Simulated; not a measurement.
Ti2+, configuration [Ar] 3d2 (the NIST ground configuration). Method: non-relativistic Kohn-Sham, PBE, spin-unpolarised, spherical densities, point nucleus; computed with a radial shooting solver on a logarithmic mesh with Libxc functionals.

Local quantities along the radius. ELF = 1/(1 + alpha^2) is the electron localisation function; alpha = (tau - tau_W)/tau_unif compares the Pauli kinetic energy density with that of the uniform gas.

```
   r/bohr * ELF (the largest magnitude, 1, reaches the edge; | marks zero)
 0.005434 |                                                      *
 0.006963 |                                                      *
 0.008852 |                                                      *
  0.01134 |                                                      *
  0.01454 |                                                      *
  0.01863 |                                                      *
  0.02387 |                                                      *
  0.03035 |                                                      *
  0.03889 |                                                     *
  0.04983 |                                                   *
  0.06386 |                                            *
  0.08183 |                           *
    0.104 |               *
   0.1333 |                 *
   0.1708 |                               *
   0.2189 |                                           *
   0.2783 |                                             *
   0.3566 |                                      *
    0.457 |            *
   0.5856 |        *
   0.7504 |                                *
    0.954 |                                            *
    1.222 |                                           *
    1.567 |                              *
    2.007 |          *
    2.572 | *
     3.27 *
    4.191 *
     5.37 *
```

On this mesh the ELF has minima near r = 0.12, 0.52 bohr, which separate the shells, and maxima near 0.28 (0.84), 1.1 (0.83).

Self-consistent cycle (total energy in hartree, residual of the potential): 1: -847.071496, 4e+00; 2: -847.959435, 2e+00; 3: -848.311984, 2e-01; 4: -848.312821, 2e-01; 5: -848.318467, 1e-03; 6: -848.318467, 2e-03; 7: -848.318467, 2e-04; 8: -848.318467, 2e-05; 9: -848.318467, 6e-06; 10: -848.318467, 3e-06; 11: -848.318467, 1e-06; 12: -848.318467, 2e-07; 13: -848.318467, 4e-10.

Cost: the run behind this needed 0.09 s on one thread of Arm Neoverse N1. The host was shared with other jobs, which can slow a run.
